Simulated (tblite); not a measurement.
Computed values, GFN2-xTB/tblite, gas phase, harmonic and unscaled. This tight-binding method is rough: wavenumbers can miss measured ones by several per cent, in bad cases by 10 to 20. Modes of hydrogen on silicon can be 10 to 20 % off. One conformer each. Open shells enter through the occupations alone, without spin polarisation, and single modes of such species can be off by tens of per cent. Thermal functions are those of the rigid rotor and harmonic oscillator, without mixing of conformers.

**Question.** Order these by their ideal-gas entropy at 200 K and 1 bar, highest first (cal/(mol K)).
A. `N#CC1=C[C@@H]2C[C@@H]2C1`
B. `S=C1[CH+][CH][C@H](Cl)C1` [radical]
C. `FC=C(F)F`
D. `ClCCO[SiH]1CCC1`
E. `C=C[P@@]1(=O)CCC(C)=C1F`
F. `CCC[P@](C)(=S)C(F)(F)F`

**Answer.** F (99.6), E (89.6), D (87.2), B (77.1), A (71.7), C (64.6).

| SMILES | atoms | mass (u) | symmetry number | modes under 300 cm⁻¹ | ZPE (kcal/mol) | S translation (cal/(mol K)) | S rotation | S vibration | S spin | S | Cp |
| --- | --- | --- | --- | --- | --- | --- | --- | --- | --- | --- | --- |
| CCC[P@](C)(=S)C(F)(F)F | 20 | 190.02 | 1 | 13 | 91.0 | 39.7 | 29.6 | 30.4 | 0.0 | 99.6 | 37.2 |
| C=C[P@@]1(=O)CCC(C)=C1F | 20 | 160.05 | 1 | 9 | 96.0 | 39.2 | 28.8 | 21.7 | 0.0 | 89.6 | 32.4 |
| ClCCO[SiH]1CCC1 | 19 | 150.03 | 1 | 8 | 94.8 | 39.0 | 28.4 | 19.8 | 0.0 | 87.2 | 27.3 |
| S=C1[CH+][CH][C@H](Cl)C1 | 12 | 131.98 | 1 | 3 | 51.7 | 38.6 | 27.6 | 9.5 | 1.4 | 77.1 | 19.2 |
| N#CC1=C[C@@H]2C[C@@H]2C1 | 15 | 105.06 | 1 | 3 | 74.6 | 37.9 | 26.6 | 7.2 | 0.0 | 71.7 | 18.9 |
| FC=C(F)F | 6 | 82.00 | 1 | 2 | 17.3 | 37.2 | 24.3 | 3.2 | 0.0 | 64.6 | 13.8 |

Entropies and Cp are for 200 K and 1 bar.

Of two of the runs behind this (GFN2-xTB harmonic vibrations; inputs of 12 to 19 atoms), the shorter needed 1.2 s of wall time and the longer 1.4 s, on one thread of Intel Xeon Platinum 8259CL or Intel Xeon at 2.5 GHz. The hosts were shared with other jobs.
